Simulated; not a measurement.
Reactions of H₆N₂Si, SMILES `N[SiH2]N`.

Computed with an electronic-structure code on PBE0-D4/def2-TZVP structures; ΔE is electronic, products minus reactants. CCSD(T)/CBS adds triple-zeta CCSD(T) − MP2 to the extrapolated MP2 energy (def2 sets, frozen cores). Small cases extrapolate CCSD(T) itself. No spin–orbit coupling; open shells (•) take unrestricted orbitals. def2 core potentials past Kr. For Ge, Se, Te outer-core shells are correlated without core-valence functions, which leaves a few kJ/mol of doubt a bond. Scalar relativity is left out up to krypton. One conformer a species, not always the lowest.

Problem. Order these by ΔE at CCSD(T)/CBS, lowest first. (An estimate is asked.)
A. `N[SiH2]N` + `FC[TeH]` → `N[SiH2]C(F)[TeH]` + NH₃
B. `N[SiH2]N` + H–F → `N[SiH2]F` + NH₃
C. `N[SiH2]N` + `O[SiH](O)[Si](F)(Cl)Cl` → `N[SiH](N)F` + `O[SiH](O)[SiH](Cl)Cl`
D. `N[SiH2]N` + `C[BH][GeH2][Cl]` → `CB[SiH2]N` + `[NH2][GeH2][Cl]`
E. `N[SiH2]N` + `N[Si](O)(O)O` → `N[SiH2]O[Si](N)(O)O` + NH₃
F. `N[SiH2]N` + `[SiH3][SeH]` → `N[SiH2][Se][SiH3]` + NH₃
G. `N[SiH2]N` + `[CH3][GeH2][CH2]S` → `N[SiH2]S` + `[CH3][GeH2][CH2]N`
H. `N[SiH2]N` + `[CH3]`• → `[NH][SiH2]N`• + CH₄

Solution. B (-93.4 kJ/mol), E (-68.5 kJ/mol), C (-33.5 kJ/mol), F (-18.2 kJ/mol), H (+29.1 kJ/mol), G (+38.4 kJ/mol), A (+59.0 kJ/mol), D (+73.8 kJ/mol).

Largest T1 diagnostic: 0.013, for `[NH][SiH2]N`•.

Extrapolated directly: `N[SiH2]N` + `[CH3]`• → `[NH][SiH2]N`• + CH₄.

Wall times of runs on species here (2 to 15 atoms): PBE0-D4/def2-TZVP relaxation (22 runs), 0.76 s to 2.7 min each on 2 to 4 threads, plus one NVIDIA H100 GPU for 4 of the runs; PBE0-D4/def2-TZVP vibrational analysis (14 runs), 1.2 s to 3.1 min each on 2 to 4 threads. They ran on various AMD EPYC, Arm Neoverse and Intel Xeon processors (where recorded). Some hosts and some GPUs were shared with other jobs. The program was a development build.
